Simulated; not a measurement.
Geometry (Å), basis def2-TZVPD:
```xyz
3

Sr    -0.08054    -0.54825    -0.21537
Cl     1.80221     1.00555    -1.39944
Cl    -1.62218     0.21996     1.88087
```

Output of a run of the program:

```
WARN dft: RAYON_NUM_THREADS=1 ignored (pool sized by the plan → 1); use --threads N
Functional definition: B2PLYP
integrals: 0.11 GiB planned
832 factors; integrals over basis functions are off by at most 4.5e-4 eV
mean field: 0.68 GiB planned
mean field evaluation 1: about -25873.3666 eV, gradient 4.3e0 eV
mean field evaluation 2: about -25873.4374 eV, gradient 4.4e0 eV
mean field evaluation 4: about -25873.8024 eV, gradient 1.1e0 eV
mean field evaluation 8: about -25873.8183 eV, gradient 4.4e-2 eV
mean field evaluation 16: about -25873.8183 eV, gradient 6.1e-4 eV
mean field -25873.81834637 eV, -950.8452863251 hartree, gradient 2.5e-6 eV, S^2 0.750182; 2 other end points of the search recorded, 0 dependent functions left out
14 core orbitals not correlated
reference -25873.81848101 eV, -950.8452912729 hartree; 9, 8 occupied and 102, 103 virtual orbitals, 832 factors
second order -13.42187782 eV of doubles, -0.00000000 eV of singles
Total energy: -25877.44238802 eV, -950.9784673992 hartree
```

Q: Write an input that produces this run.

A: One answer among several that fit: 
Input:
```yaml
crystal:
  periodic: [false, false, false]
  atoms:
    - {symbol: Sr, position_ang: [-0.08053828, -0.54825205, -0.21537451]}
    - {symbol: Cl, position_ang: [1.80220743, 1.00554733, -1.39944353]}
    - {symbol: Cl, position_ang: [-1.62218068, 0.21995724, 1.88086892]}
basis:
  gaussian:
    orbitals: def2-TZVPD
hamiltonian:
  xc: {name: B2PLYP}
total_charge: -1
magnetization: {spin_polarized: true, initial_magnetization: 1}
correlation: {electrons: outside_noble_gas}
```
